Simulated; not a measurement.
Fr8+, configuration [Xe] 4f14 5d10 6s1 (the NIST ground configuration). Method: Dirac Kohn-Sham, PBE, spin-unpolarised, spherical densities, finite nucleus; Fermi nuclear charge, rms radius 5.6951 fm; computed with a radial shooting solver on a logarithmic mesh with Libxc functionals.

Normalised radial functions P(r) = r R(r) (large component), r in bohr:

```
   r/bohr * 5p3/2 (the largest magnitude, 1.27, reaches the edge; | marks zero)
 0.001188                             *
 0.001816                             *
 0.002797                             *
 0.004309                             |*
 0.006637                             |*
  0.01014                             |  *
  0.01562                             |    *
  0.02406                             |      *
  0.03706                             |       *
  0.05664                             |  *
  0.08724                       *     |
   0.1344                   *         |
    0.207                             |   *
   0.3188                             |              *
   0.4872                        *    |
   0.7504  *                          |
    1.156           *                 |
     1.78                         *   |
    2.721                             *
    4.191                             *
```

5p3/2: eigenvalue -232.53 eV, 3 radial nodes at r = 0.0669, 0.190, 0.454 bohr, <r> = 0.865 bohr, 90 % of the charge inside 1.23 bohr.

The run behind this took 0.15 s on one thread (processor not recorded).
